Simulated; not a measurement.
Og I, configuration [Rn] 5f14 6d10 7s2 7p6 (a chosen configuration; the ground configuration is not known).

All-electron calculation, scalar-relativistic Kohn-Sham, r2SCAN, spin-polarised, spherical densities, finite nucleus; meta-GGA in the generalised Kohn-Sham scheme; Fermi nuclear charge, rms radius 6.14 fm (estimated from 0.836 A^(1/3) + 0.57 fm). Program: a radial shooting solver on a logarithmic mesh with Libxc functionals.

Energy parts (eV):
total: -1473888.95
kinetic: 2057049.09
electron-nucleus: -4022760.81
Hartree: 512361.13
exchange-correlation: -20538.36

Orbitals (lengths in bohr, moments of r in powers of bohr; r(max) is where P^2 peaks):
\begin{tabular}{lrrrrrr}
orbital & occ. & eigenvalue (eV) & <r^4> & <1/r> & r(max) & <r^2> \\ \hline
1s & 2 & -222909.1 & 4.362e-08 & 217.3 & 0.004485 & 0.0001153 \\
2s & 2 & -46723.49 & 5.090e-06 & 51.23 & 0.03067 & 0.001663 \\
2p & 6 & -33601.51 & 7.054e-06 & 33.79 & 0.02959 & 0.001858 \\
3s & 2 & -12722.22 & 0.0001842 & 17.91 & 0.08994 & 0.01097 \\
3p & 6 & -9242.619 & 0.0003033 & 13.27 & 0.1005 & 0.01389 \\
3d & 10 & -7363.507 & 0.0002509 & 11.78 & 0.08396 & 0.01203 \\
4s & 2 & -3758.628 & 0.003412 & 7.764 & 0.2001 & 0.04894 \\
4p & 6 & -2634.451 & 0.006000 & 6.079 & 0.2288 & 0.06449 \\
4d & 10 & -1918.807 & 0.007365 & 5.395 & 0.2322 & 0.06992 \\
4f & 14 & -1286.031 & 0.006485 & 5.007 & 0.1951 & 0.06242 \\
5s & 2 & -1041.546 & 0.04787 & 3.679 & 0.3972 & 0.1862 \\
5p & 6 & -664.8172 & 0.09196 & 2.932 & 0.4620 & 0.2566 \\
5d & 10 & -397.8129 & 0.1517 & 2.518 & 0.5060 & 0.3239 \\
6s & 2 & -224.4161 & 0.7200 & 1.738 & 0.7689 & 0.7215 \\
5f & 14 & -157.0759 & 0.2945 & 2.113 & 0.5449 & 0.4304 \\
6p & 6 & -114.2573 & 1.777 & 1.328 & 0.9359 & 1.121 \\
6d & 10 & -37.0301 & 5.664 & 0.9998 & 1.146 & 1.917 \\
7s & 2 & -28.5837 & 19.46 & 0.7262 & 1.621 & 3.639 \\
7p & 6 & -7.4015 & 107.4 & 0.4715 & 2.263 & 8.197 \\
\end{tabular}

The highest occupied level is 7p at -7.402 eV. The electron density at the nucleus is 7.182e+07 e/bohr^3 (large components only).

Run time: the run behind this took 0.38 s (wall time) on one thread (processor not recorded).
